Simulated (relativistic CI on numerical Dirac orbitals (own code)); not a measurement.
## Radial parameters of Rn XXXIX

Calculated at this level of theory: Dirac-Coulomb-Breit CI, orbitals from a KLI potential per configuration, a model potential for QED, unscaled Slater integrals (own radial code, finite nucleus).

Slater integrals F^k, G^k are unscaled and averaged over j, outside the closed core [Ar] 3d10; ζ comes from projecting the Hamiltonian with its Breit term on Σ l·s of the shell.

- 4s²4p⁶4d¹⁰4f²: F^2(4f,4f) = 315320, F^4(4f,4f) = 206450, F^6(4f,4f) = 151280, ζ(4f) = 22534 cm⁻¹; <r>(4f) = 0.336, <r^2>(4f) = 0.1285 (bohr units).
- 4s²4p⁶4d⁹4f³: ζ(4d) = 116600, F^2(4f,4f) = 314810, F^4(4f,4f) = 206100, F^6(4f,4f) = 151020, F^2(4d,4f) = 281190, F^4(4d,4f) = 182810, G^1(4d,4f) = 288900, G^3(4d,4f) = 199140, G^5(4d,4f) = 146290, ζ(4f) = 22355 cm⁻¹; <r>(4d) = 0.3583, <r^2>(4d) = 0.1469, <r>(4f) = 0.3365, <r^2>(4f) = 0.1289 (bohr units).
- 4s²4p⁶4d¹⁰4f5s: ζ(4f) = 22958, G^3(4f,5s) = 40469 cm⁻¹; <r>(4f) = 0.3337, <r^2>(4f) = 0.1267, <r>(5s) = 0.6057, <r^2>(5s) = 0.4095 (bohr units).

Averages of the first 10 configurations, taken without configuration mixing, which lowers the lowest level and can move excited configurations by several eV; other configurations of the list can lie among them:

```json
{"Configuration": "4s²4p⁶4d¹⁰4f²", "Parity": "even", "States": "91", "Average energy above the lowest level (eV)": "15.0"}
{"Configuration": "4s²4p⁶4d⁹4f³", "Parity": "odd", "States": "3640", "Average energy above the lowest level (eV)": "305.2"}
{"Configuration": "4s²4p⁶4d¹⁰4f5s", "Parity": "odd", "States": "28", "Average energy above the lowest level (eV)": "320.9"}
{"Configuration": "4s²4p⁵4d¹⁰4f³", "Parity": "even", "States": "2184", "Average energy above the lowest level (eV)": "622.1"}
{"Configuration": "4s²4p⁶4d¹⁰4f5p", "Parity": "even", "States": "84", "Average energy above the lowest level (eV)": "430.3"}
{"Configuration": "4s²4p⁶4d¹⁰5s²", "Parity": "even", "States": "1", "Average energy above the lowest level (eV)": "641.2"}
{"Configuration": "4s4p⁶4d¹⁰4f³", "Parity": "odd", "States": "728", "Average energy above the lowest level (eV)": "889.1"}
{"Configuration": "4s²4p⁶4d¹⁰5s5p", "Parity": "odd", "States": "12", "Average energy above the lowest level (eV)": "746.9"}
{"Configuration": "4s²4p⁶4d¹⁰4f5d", "Parity": "odd", "States": "140", "Average energy above the lowest level (eV)": "561.2"}
{"Configuration": "4s²4p⁶4d⁹4f²5s", "Parity": "even", "States": "1820", "Average energy above the lowest level (eV)": "607.9"}
```

Run time: the calculation behind this took 1.7 s on one thread (processor not recorded).
